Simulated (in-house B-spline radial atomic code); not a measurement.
Atomic self-consistent-field run: Mc8+. Method: scalar-relativistic (X2C) revTPSS, spin-polarised, spherical fractional occupations, Fermi nucleus of rms radius 6.10357 fm. Calculated with an all-electron radial atomic-structure program (B-spline basis).

Command:
```bash
python run_scf.py task.json out
```
Settings (nuclear radius in fm, mass in u):
```
Z                115
configuration    [Rn] 5f14 6d5 7s2
hamiltonian      x2c
method           revtpss,revtpss
spin_polarised   True
nucleus          fermi
rms_radius       6.10357
atomic_mass      290.19624
speed_of_light   137.035999084
```

Output (hartree, bohr):
```
 radial grid: 68 intervals, B-splines of order 8, outer radius 28.1609 bohr

 iter        energy (Eh)    residual
    1      -50545.021688    1.72e-01
    2      -50545.028871    2.47e-03
    3      -50545.028932    8.32e-04
    4      -50545.028933    4.04e-04
    5      -50545.028933    6.12e-05
    6      -50545.028933    3.86e-05
    7      -50545.028933    2.38e-05
    8      -50545.028933    3.98e-06
    9      -50545.028933    2.46e-06
   10      -50545.028933    1.18e-06
   11      -50545.028933    9.02e-08

 total energy                    -50545.02893
 kinetic                           74462.9246
 electron-nucleus                -141759.0008
 Hartree                           17501.2134
 exchange-correlation               -750.1662

 orbital      occ     eigenvalue          <r>       <r^2>       <1/r>       r_max
 1s up      1.000     -7556.5752   0.00823037 0.000104638     255.098    0.003723
 1s down    1.000     -7556.5755   0.00823037 0.000104638     255.098    0.003723
 2s up      1.000     -1561.0268    0.0377894  0.00177306       64.53     0.03217
 2s down    1.000     -1561.0163    0.0377892  0.00177305     64.5305     0.03217
 2p up      3.000     -1172.4994    0.0388006  0.00187684     34.2986     0.02934
 2p down    3.000     -1172.4884    0.0388004  0.00187682     34.2988     0.02934
 3s up      1.000      -424.4912     0.101561   0.0119989     21.2612     0.09476
 3s down    1.000      -424.4861     0.101561   0.0119989     21.2609     0.09476
 3p up      3.000      -321.0402     0.111091   0.0144748      13.475      0.1029
 3p down    3.000      -321.0350      0.11109   0.0144745      13.475      0.1029
 3d up      5.000      -253.1017     0.104632    0.012795      11.453     0.08641
 3d down    5.000      -253.0918     0.104633   0.0127951     11.4528     0.08641
 4s up      1.000      -126.1045     0.218269   0.0540556     8.66041      0.2107
 4s down    1.000      -126.0940     0.218274   0.0540577     8.65984      0.2107
 4p up      3.000       -92.4975     0.245082   0.0684474     6.07748      0.2358
 4p down    3.000       -92.4889     0.245079   0.0684446     6.07729      0.2358
 4d up      5.000       -67.1162     0.256179   0.0755015     5.22237      0.2412
 4d down    5.000       -67.1054     0.256169   0.0754944     5.22241      0.2412
 5s up      1.000       -36.7689     0.430107    0.207198       3.885      0.4187
 5s down    1.000       -36.7445     0.430181     0.20728     3.88462      0.4187
 5p up      3.000       -25.4418     0.496152    0.276466     2.88487      0.4785
 5p down    3.000       -25.4225     0.496309     0.27662     2.88346      0.4786
 4f up      7.000       -45.4933     0.242827   0.0678679     4.81342      0.2025
 4f down    7.000       -45.4825     0.242811   0.0678576     4.81363      0.2025
 5d up      5.000       -16.2068     0.562657    0.358415     2.40553      0.5299
 5d down    5.000       -16.1894      0.56241    0.357955     2.40563      0.5301
 6s up      1.000       -10.5341      0.86041    0.823111     1.71911      0.8198
 6s down    1.000       -10.4648     0.854632    0.812189     1.73624      0.8165
 6p up      3.000        -7.2772      1.04236     1.20822     1.28592      0.9799
 6p down    3.000        -7.1370      1.03476     1.19236     1.30116       0.973
 5f up      7.000        -8.2204     0.653923    0.493798     1.97933      0.5772
 5f down    7.000        -8.1867     0.650766    0.488389     1.98682       0.577
 6d up      5.000        -4.6105      1.30291     1.89416    0.993579       1.198
 7s up      1.000        -4.0590       1.6931     3.16902    0.811533       1.633
 7s down    1.000        -3.9269       1.7201     3.26638    0.790811       1.646
```


One-electron X2C: radii and densities carry no picture-change correction, so inner-shell <1/r> comes out high (for 1s by about 2 % at Z = 33, 5 % at 54, 10 % at 75, 30 % at 118) and <r> low.

Time and hardware: the calculation behind this needed 0.6 s of wall time on one thread (processor not recorded).
